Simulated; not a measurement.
Computed with an electronic-structure code on PBE0-D4/def2-TZVP structures; ΔE is electronic, products minus reactants. CCSD(T)/CBS is the MP2 limit (def2-TZVPP, def2-QZVPP) plus CCSD(T) − MP2 in def2-TZVPP, frozen cores. This one scheme is used for every species. Functionals use def2-TZVPP. B3LYP here is the variant with VWN-RPA as its local correlation; programs differ in this. Each species was taken in one conformer, which may not be the lowest.

`C[SiH](O)[SiH2]O` + `[CH3][AlH][OH]` → `[CH3][Al]([OH])[SiH2]O` + `C[SiH2]O`  (formal exchange of groups at the Si–Si bond)

```json
{"level": "r2SCAN-D4", "ΔE (kcal/mol)": "0.2", "difference from CCSD(T)/CBS": "0.4"}
{"level": "B3LYP-D4", "ΔE (kcal/mol)": "0.5", "difference from CCSD(T)/CBS": "0.7"}
{"level": "ωB97X-V", "ΔE (kcal/mol)": "0.6", "difference from CCSD(T)/CBS": "0.8"}
{"level": "B2PLYP", "ΔE (kcal/mol)": "-0.3", "difference from CCSD(T)/CBS": "-0.1"}
{"level": "PBE", "ΔE (kcal/mol)": "-0.7", "difference from CCSD(T)/CBS": "-0.5"}
{"level": "B3LYP", "ΔE (kcal/mol)": "-0.7", "difference from CCSD(T)/CBS": "-0.5"}
{"level": "MP2/def2-TZVPP", "ΔE (kcal/mol)": "0.1", "difference from CCSD(T)/CBS": "0.3"}
{"level": "CCSD(T)/def2-TZVPP", "ΔE (kcal/mol)": "-0.3", "difference from CCSD(T)/CBS": "-0.1"}
{"level": "MP2/def2-QZVPP", "ΔE (kcal/mol)": "0.1", "difference from CCSD(T)/CBS": "0.3"}
{"level": "CCSD/CBS(def2)", "ΔE (kcal/mol)": "-0.3", "difference from CCSD(T)/CBS": "-0.1"}
{"level": "CCSD(T)/CBS", "ΔE (kcal/mol)": "-0.2", "difference from CCSD(T)/CBS": "0"}
```

Largest T1 diagnostic among the species: 0.012.

The D4 term adds +1.2 kcal/mol with B3LYP and +0.6 kcal/mol with PBE0; it sums over pairs of atoms, weighted by their polarisabilities, and B3LYP, whose exchange is more repulsive, gets the larger term.

CCSD(T)/CBS has its own doubt, a few kJ/mol and more with outer-core shells, so smaller differences from it don't rank the levels.

Wall times of runs on species here (8 to 13 atoms): PBE0-D4/def2-TZVPP single point (4 runs), 2.6 to 3.9 s each on 2 to 4 threads; wB97X-V/def2-TZVPP single point (4 runs), 7.5 to 10 s each on 2 to 4 threads; MP2/def2-QZVPP single point (3 runs), 18 to 26 s each on 2 to 4 threads; PBE0-D4/def2-TZVP vibrational analysis (2 runs), 98 s to 2.1 min each on 2 threads. They ran on Arm Neoverse V2 or Intel Xeon Platinum 8375C (where recorded). Some hosts were shared, so the times are rough. The program was a development build.
